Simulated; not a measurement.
Basis sets compared for Nb(NEt)Cl3 (C2H5Cl3NNb). Total charge 0; singlet. Geometry B3LYP-D4/def2-SVP. The program on 4 threads of Arm Neoverse V2 on a shared host; times are rough, and most runs start from earlier orbitals.

```xyz
12

Nb   -1.533    0.952   -1.181
N    -0.137    0.571   -0.228
C     0.998    0.199    0.561
C     0.984   -1.286    0.928
H     1.915    0.449   -0.004
H     1.009    0.823    1.474
H     1.869   -1.537    1.534
H     0.083   -1.535    1.509
H     0.994   -1.911    0.022
Cl   -1.385    3.203   -1.697
Cl   -3.371    0.467    0.139
Cl   -1.425   -0.395   -3.059
```

In the def2 sets Nb takes a core potential; there is no spin–orbit coupling.

Binding counts from free atoms (Nb sextet, N quartet, C triplet, H doublet, Cl doublet) in the same basis, without a counterpoise term.

```tsv
level	functions	energy (Eh)	HOMO (eV)	LUMO (eV)	binding per atom (eV)	wall time
PBE-D4/def2-SVP	152	-1570.5723	-6.81	-3.26	4.30	1.8 s
PBE-D4/def2-TZVP	274	-1571.2082	-6.89	-3.41	4.24	3.6 s
r2SCAN-D4/def2-TZVP	274	-1571.7731	-7.19	-3.37	4.12	7 s
PBE0-D4/def2-SVP	152	-1570.6516	-8.18	-2.59	4.15	2.6 s
PBE0-D4/def2-TZVP (with forces)	274	-1571.2808	-8.21	-2.69	4.10	8 s
```

(1) Estimate the rows for PBE-D4/def2-TZVPD, r2SCAN-D4/def2-TZVPD, PBE0-D4/def2-TZVPD.

Results:

(1) 
| level | functions | energy (Eh) | HOMO (eV) | LUMO (eV) | binding per atom (eV) | wall time |
| --- | --- | --- | --- | --- | --- | --- |
| PBE-D4/def2-TZVPD | 334 | -1571.2104 | -6.92 | -3.45 | 4.24 | 4.8 s |
| r2SCAN-D4/def2-TZVPD | 334 | -1571.7750 | -7.19 | -3.38 | 4.12 | 9.5 s |
| PBE0-D4/def2-TZVPD | 334 | -1571.2828 | -8.21 | -2.71 | 4.10 | 8 s |
